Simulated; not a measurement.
A made-up structure of C₂H₄OSi, closed shell:

```xyz
8
angstrom
O -0.3775 0.8052 2.0936
C -0.2179 0.3409 1.0095
C -0.4812 -0.8996 -0.3808
Si 0.5839 0.6576 -0.2238
H 1.9920 0.5468 -0.0772
H 0.2067 1.8469 -0.9018
H -1.3346 -0.8545 -1.0079
H 0.0112 -1.8382 -0.3845
```

It is relaxed with PBE-D4/def2-SVP and then PBE0-D4/def2-TZVP. Atoms count as bonded within 1.22 times the sum of their covalent radii (H–H: 0.88 Å). The end point is not checked to be a true minimum.

Task: Does its bonding change? (Judge from chemistry; the calculation decides.)

Result: Computed: Yes. Formed: C2–C3; broken: none.

Where it ends: The first stage lowers the energy by 3.79 eV in 21 steps. It ends as C₂H₄OSi (O=C1C[SiH2]1):
| atom | x (Å) | y (Å) | z (Å) |
| --- | --- | --- | --- |
| O1 | -0.7497 | 0.1458 | 2.1440 |
| C2 | -0.3499 | 0.1848 | 1.0235 |
| C3 | -0.3953 | -0.6887 | -0.1966 |
| Si4 | 0.7478 | 0.8133 | -0.3710 |
| H5 | 2.2135 | 0.6129 | -0.3044 |
| H6 | 0.3225 | 1.8608 | -1.3275 |
| H7 | -1.3299 | -0.5995 | -0.7541 |
| H8 | -0.0763 | -1.7242 | -0.0867 |

For scale, one of the runs: PBE0-D4/def2-TZVP relaxation, 154 basis functions, launched by `dft run in.yaml --threads 2 --pin off --events-out ev --progress --plain --max-ram 4352MiB`. Hardware: 2 CPU threads of an Arm Neoverse V2, shared host. Wall time about 39 s.
